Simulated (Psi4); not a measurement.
The Psi4 input:
```
memory 2 GB

molecule {
0 1
C     2.95772253   -0.42954268   -0.07342269
C     1.72708224   -0.74973650   -0.43636180
C     0.52169538   -0.36106738    0.31171417
C    -0.67918946   -1.27690448    0.34631505
C    -0.73348958   -0.01586386   -0.44510407
Cl   -1.72913004    1.31150210    0.12916395
H     3.15325361    0.14995819    0.81341851
H     3.81641705   -0.73265262   -0.64622478
H     1.55278314   -1.33338550   -1.33094735
H     0.71464881    0.21484339    1.20800801
H    -0.63081895   -2.20889664   -0.19697291
H    -1.24465340   -1.32845061    1.26331902
H    -0.72934604   -0.05826228   -1.52523163
}

set {
  basis def2-svpd
}

energy('r2scan')
print_variables()
```

Question: Estimate the total energy that R2SCAN/def2-SVPD (Psi4 1.11) returns for this input.

Answer: -654.4665 Eh

Question: Give the dipole moment at the level R2SCAN/def2-SVPD.

Answer: 1.79 D

Question: What is the computed number of basis functions (R2SCAN/def2-SVPD)?

Answer: 183

Question: Give the nuclear repulsion energy at the level R2SCAN/def2-SVPD.

Answer: 266.2050 Eh
